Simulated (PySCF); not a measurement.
## Ionisation energy of Rn by level of theory

Rn [Rn] (1S) → Rn⁺ [Xe] 4f14 5d10 6s2 6p5 (2P), as a difference of total energies. Calculation: PySCF 2.14, in aug-cc-pwCVTZ-PP with ECP60MDF; a scalar-relativistic core potential. Correlated levels: valence: 5s2 5p6 5d10 frozen; valence and next inner shell: nothing frozen outside the core potential. The calculations carry no spin-orbit coupling.

| method | ionisation energy (eV) |
| --- | --- |
| UHF | 10.740 |
| LDA | 11.912 |
| PBE | 11.604 |
| PBE0 | 11.657 |
| r2SCAN | 11.659 |
| TPSSh | 11.644 |
| BLYP | 11.505 |
| B97-3 | 11.574 |
| BHandHLYP | 11.607 |
| MP2 (valence) | 11.532 |
| SCS-MP2 (valence) | 11.475 |
| MP2 (valence and next inner shell) | 11.730 |
| SCS-MP2 (valence and next inner shell) | 11.610 |

Problem. How much does correlation contribute at MP2 (valence and next inner shell)?

Solution. 11.730 − (10.740) = 0.990 eV, measured against UHF.

The reference lies between the lowest fine-structure levels, while these numbers refer to the centres of the terms.

Errors of the correlated levels include the incompleteness of this basis and the frozen core.

For comparison: 10.748 eV (measured; NIST Atomic Spectra Database, ionization energies).
